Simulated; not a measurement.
Q: All-electron atom: Mc I in [Rn] 5f14 6d10 7s2 7p3 (a chosen configuration; the ground configuration is not known). All-electron calculation, non-relativistic Kohn-Sham, r2SCAN, spin-polarised, spherical densities, point nucleus; open shells are filled with parallel spins first (spin-orbit coupling, left out, can overturn this in heavy ions); meta-GGA in the generalised Kohn-Sham scheme; relativity is left out, which matters for an element this heavy. Program: a radial shooting solver on a logarithmic mesh with Libxc functionals. Some entries of the table are withheld. Estimate them.

orbital  occ.  eigenvalue (hartree)  <r^2> (bohr^2)
1s up       1             -5872.391       0.0002303
1s down     1             -5872.390       0.0002303
2s down     1             -1067.845        0.003478
2s up       1             -1067.845        0.003478
2p up       3             -1040.288        0.002540
2p down     3             -1040.287        0.002540
3s up       1             -291.2787         0.02027
3s down     1             -291.2785         0.02027
3p up       3             -277.1655         0.01831
3p down     3             -277.1650         0.01831
3d up       5             -250.7981         0.01359
3d down     5             -250.7976         0.01359
4s up       1             -84.07180         0.08427
4s down     1             -84.07124         0.08427
4p up       3             -77.04200         0.08286
4p down     3             -77.04128         0.08286
4d up       5             -63.83011         0.07830
4d down     5             -63.82935         0.07830
4f up       7             -45.23891         0.06596
4f down     7             -45.23819         0.06596
5s up       1             -21.62015          0.3149
5s down     1             -21.61844          0.3149
5p up       3             -18.46975          0.3294
5p down     3             -18.46796          0.3294
5d up       5             -12.72012          0.3645
5d down     5             -12.71812          0.3644
5f up       7              -5.27925          0.4585
5f down     7              -5.27662          0.4584
6s up       1              -3.94823           1.318
6s down     1              -3.94408           1.320
6p up       3              -2.84813           1.520
6p down     3              -2.84491           1.519
6d up       5              -1.06274             (1)
6d down     5              -1.05550             (2)
7s up       1              -0.41360           8.588
7s down     1              -0.33294           8.309
7p up       3                   (3)             (4)
7p down     0                   (5)             (6)

A: 
(1) 6d up <r^2> (bohr^2): 2.313
(2) 6d down <r^2> (bohr^2): 2.265
(3) 7p up eigenvalue (hartree): -0.19847
(4) 7p up <r^2> (bohr^2): 12.50
(5) 7p down eigenvalue (hartree): -0.10832
(6) 7p down <r^2> (bohr^2): 11.87

Cost: the run behind this took 0.23 s of wall time on one thread (processor not recorded).
